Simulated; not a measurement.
Results of a calculation; reference values are marked as such.
The bohrium ion Bh1.75+, configuration [Rn] 5f14 7s2 6d(up 3, down 0.25) (fractional occupations, a model configuration). Level of theory: scalar-relativistic Kohn-Sham, r2SCAN, spin-polarised, spherical densities, finite nucleus; meta-GGA in the generalised Kohn-Sham scheme; Fermi nuclear charge, rms radius 5.97 fm (estimated from 0.836 A^(1/3) + 0.57 fm) (a radial shooting solver on a logarithmic mesh with Libxc functionals).

Radial electron density D(r) = 4 pi r^2 rho(r):

r (bohr)  D(r) (e/bohr)   spin D(r)
0.002599          120.7    0.000141
0.003025          132.9    0.000128
0.003522          144.1   0.0000963
0.004133          154.0   0.0000368
0.004812          160.8  -0.0000548
0.005647          164.4   -0.000200
0.006574          164.1   -0.000396
0.007653          160.3   -0.000659
0.008981          153.5    -0.00101
0.01045           146.2    -0.00139
0.01227           140.7    -0.00179
0.01428           140.5    -0.00203
0.01663           147.6    -0.00189
0.01951           163.5   -0.000873
0.02272           184.3     0.00160
0.02666           206.0     0.00683
0.03103           219.1      0.0154
0.03642           218.8      0.0292
0.0424            205.2      0.0469
0.04936           186.5      0.0670
0.05792           174.7      0.0856
0.06743           180.6      0.0927
0.07913           201.3      0.0803
0.09212           217.5      0.0478
0.1072            212.7     0.00669
0.1258            183.7     -0.0181
0.1465            154.1     0.00255
0.1719            145.8      0.0709
0.2002            159.2       0.135
0.2349            167.6       0.135
0.2734            147.9      0.0626
0.3183            108.8    -0.00182
0.3736            74.79      0.0502
0.4349            64.02       0.212
0.5103            65.69       0.330
0.5941            63.54       0.237
0.6916            53.41      0.0103
0.8117            39.96     -0.0874
0.9449            29.41       0.177
1.109             21.18       0.803
1.291             15.02        1.46
1.503             10.12        1.87
1.764             6.435        1.87
2.053             4.200        1.53
2.409             2.688        1.01
2.805             1.664       0.549
3.291            0.8698       0.223
3.832            0.3838      0.0689
4.461            0.1323      0.0138
5.235           0.03161    0.000869
6.094          0.005802   -0.000246
7.151         0.0006539  -0.0000758

D(r) has 5 maxima, at r = 0.00602, 0.0336, 0.0966, 0.229, 0.531 bohr, and minima at 0.0133, 0.0593, 0.165, 0.445 bohr, inside which lie 1.78, 10.57, 30.19, 62.90 electrons.

Time and hardware: the run behind this needed 0.51 s of wall time on one thread (processor not recorded).
